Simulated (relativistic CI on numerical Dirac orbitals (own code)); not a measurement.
**Fr LXVII: computed level list**

Calculated at this level of theory: Dirac-Coulomb-Breit CI, separate exchange-only KLI orbitals for each configuration, model QED (radiative potential, 1s self-energy scaled to tabulated hydrogen-like ionisation energies), unscaled Slater integrals (own radial code, finite nucleus).

Configurations in the expansion (outside the closed core [Ne]): 3s2.3p6.3d3, 3s2.3p5.3d4, 3s.3p6.3d4, 3s2.3p6.3d2.4s, 3s2.3p6.3d2.4p, 3s2.3p6.3d2.4d, 3s2.3p5.3d3.4s, 3s2.3p6.3d2.4f, 3s2.3p5.3d3.4p, 3s.3p6.3d3.4s, 3s2.3p6.3d.4s.4p, 3p6.3d4.4p, 3s.3p6.3d3.4p, 3s2.3p6.3d2.5s, 3s2.3p6.3d2.5p, 3s2.3p6.3d.4p.4d, 3s2.3p6.3d2.5d, 3s2.3p6.3d2.5f, 3s2.3p6.3d2.5g, 3s.3p6.3d2.4s.4p, 3s2.3p6.3d2.6s, 3p6.3d5, 3p5.3d6, 3p5.3d5.4s, 3s2.3p6.3d.4s2, 3s2.3p6.4s2.4p, 3s2.3p6.4s2.4d, 3p6.3d4.4s, 3p5.3d4.4s2, 3s2.3p6.3d.4s.4d, 3s2.3p6.4s.4p.4d, 3s2.3p6.4s.4d2, 3s2.3p5.3d.4s2.4d, 3s2.3p6.3d.4p2, 3s2.3p6.4s.4p2, 3s2.3p6.4p3, 3s2.3p6.4p2.4d, 3s2.3p5.3d.4s.4p2, 3s2.3p6.3d.4d2, 3s2.3p6.4p.4d2, 3s2.3p6.4d3, 3s2.3p5.3d.4s.4d2, 3s.3p6.3d2.4s2, 3s.3p6.3d.4s2.4p, 3s.3p6.3d.4s2.4d. Double excitations out of closed p, d and f shells are left out; levels of such configurations are missing from the list, as are those of other unlisted configurations, and high levels can miss mixing partners. These lack a partner that the ground configuration has and come out too high: 3s2.3p5.3d3.4p.

The lowest level is 3s2.3p6.3d3 2D_3/2, with 42 % of that term; Hund's rules for 3s2.3p6.3d3 give 4F with J = 3/2, of which the calculation keeps J, while another term leads.

```tsv
No.	Configuration	Term	J	E (eV)	%	Next component (%)	Landé g
1	3s2.3p6.3d3	2D	3/2	0.000	42	40 4F	0.743
2	3s2.3p6.3d3	4F	5/2	147.462	79	19 2D	1.051
3	3s2.3p6.3d3	4P	3/2	155.113	38	34 4F	1.145
4	3s2.3p6.3d3	2H	9/2	158.728	49	41 2G	1.016
5	3s2.3p6.3d3	2G	7/2	160.038	51	26 4F	1.021
6	3s2.3p6.3d3	4P	1/2	162.021	56	44 2P	1.766
7	3s2.3p6.3d3	2D	5/2	193.284	51	25 2F	1.196
8	3s2.3p6.3d3	4F	7/2	305.408	71	27 2G	1.126
9	3s2.3p6.3d3	4F	9/2	311.215	48	40 2H	1.120
10	3s2.3p6.3d3	4P	3/2	318.771	40	36 2D	1.086
11	3s2.3p6.3d3	2H	11/2	322.337	100		1.073
12	3s2.3p6.3d3	2P	1/2	322.501	56	44 4P	1.538
13	3s2.3p6.3d3	4P	5/2	323.225	44	36 2D	1.316
14	3s2.3p6.3d3	2F	7/2	334.904	75	23 2G	1.070
15	3s2.3p6.3d3	2F	5/2	336.022	47	37 2D	1.071
16	3p5.3d4(3P)	4D°	3/2	357.327	20	20 4P°	1.375
17	3s2.3p6.3d3	2D	3/2	363.098	84	12 2P	0.846
18	3s2.3p6.3d3	2G	9/2	469.925	47	42 4F	1.165
19	3s2.3p6.3d3	2P	3/2	488.086	45	37 2D	1.158
20	3p5.3d4(3P)	4D°	5/2	496.723	29	22 6D°	1.450
21	3s2.3p6.3d3	2D	5/2	500.922	57	21 2F	1.166
22	3p5.3d4(5D)	4P°	1/2	506.540	27	23 2P°	1.713
23	3p5.3d4(3P)	2D°	3/2	507.769	25	22 4F°	1.306
24	3p5.3d4(3F)	4F°	9/2	509.407	27	21 2G°	1.171
25	3p5.3d4(1D)	2F°	7/2	510.038	25	22 4D°	1.196
26	3p5.3d4(1G)	2H°	11/2	513.582	30	30 4G°	1.128
27	3s2.3p5.3d4	2F°	7/2	517.842	20	20 2G°	1.109
28	3s2.3p5.3d4	2D°	5/2	525.096	23	23 2F°	1.051
29	3p5.3d4(3F)	4D°	3/2	530.405	22	18 4P°	1.359
30	3p5.3d4(3F)	4D°	5/2	534.271	24	18 4F°	1.237
```

Energies count from the lowest computed level; ° marks odd parity. Percentages are summed over parent terms; the parents shown are those of the largest component, closed shells are left out there.

The mean weight of the leading LS term, summed over parents, in these 30 levels is 45 %, and that of the leading jj configuration (from the same eigenvectors) 99 %, so jj coupling describes them better and the LS labels are nominal.

At this charge energies of transitions that change n are usually good to better than 1 %, and those within a shell (Δn = 0) to a few per cent.

LS names give the leading component of a level, which can be under half, so a name can repeat, a term be missing and a line seem to break the LS rules.

Cost: the run behind this took 3.7 s of wall time on one thread of Intel Xeon 6975P-C (Granite Rapids). The host was shared, so the time is rough.
